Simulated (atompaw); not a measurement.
Cutoff test, cobalt, PAW (atompaw)

```
Element                 : Co
Generator               : atompaw 4.2.0.5
Type                    : PAW
Functional              : LDA (PW92)
Relativity              : scalar-relativistic
Frozen core             : [Ne] 3s2
Valence charge          : 15
Reference configuration : 3p6 3d8 4s1 4p0
Partial waves           : 4s (bound); 4s channel at 0.45 Ry; 3p (bound); 4p (bound, empty); 3d (bound); 3d channel at 2.05 Ry
Local potential         : bessel scheme, radius 2.55 bohr
Core correction         : smooth core density matched at 2.60 bohr
Augmentation charge     : gaussian compensation charge, radius 2.20 bohr; PAW radius 2.80 bohr; waves and projectors: bloechl
```

The pseudo-atom Hamiltonian at the reference potential is diagonalised in spherical Bessel functions j_l(qr) that vanish at 20 bohr, with q² up to the cutoff. All-electron valence levels (Ry): 4s -0.3382, 3p -4.4738, 4p -0.0663, 3d -0.3307.

Q: How do the lowest levels (Ry) of each channel move with the cutoff, and are there ghosts?

A:

| cutoff (Ry) | s #1 | p #1 | p #2 | d #1 | d #2 | f #1 | f #2 | Σ f·Δε (mRy) |
| --- | --- | --- | --- | --- | --- | --- | --- | --- |
| 8 | -0.3381 | -4.3175 | -0.0168 | -0.2520 | 0.0649 | 0.1118 | 0.2395 | 1566.8 |
| 10 | -0.3382 | -4.3768 | -0.0229 | -0.2900 | 0.0645 | 0.1118 | 0.2395 | 907.0 |
| 15 | -0.3382 | -4.4513 | -0.0458 | -0.3203 | 0.0641 | 0.1118 | 0.2395 | 217.5 |
| 18 | -0.3382 | -4.4631 | -0.0548 | -0.3273 | 0.0640 | 0.1118 | 0.2395 | 90.6 |
| 25 | -0.3382 | -4.4726 | -0.0648 | -0.3301 | 0.0638 | 0.1118 | 0.2395 | 11.4 |
| 30 | -0.3382 | -4.4735 | -0.0659 | -0.3305 | 0.0638 | 0.1118 | 0.2395 | 2.4 |
| 40 | -0.3382 | -4.4737 | -0.0662 | -0.3306 | 0.0638 | 0.1118 | 0.2395 | 0.1 |
| 45 | -0.3382 | -4.4738 | -0.0662 | -0.3306 | 0.0638 | 0.1118 | 0.2395 | 0.0 |
| 400 | -0.3382 | -4.4738 | -0.0662 | -0.3306 | 0.0638 | 0.1118 | 0.2395 | 0.0 |

Result: no extra level below or beside the all-electron valence levels (s, p, d, f tested); 10 mRy is reached at 30 Ry and 1 mRy at 35 Ry.

The atompaw run behind this took 4.6 s on one thread (processor not recorded).
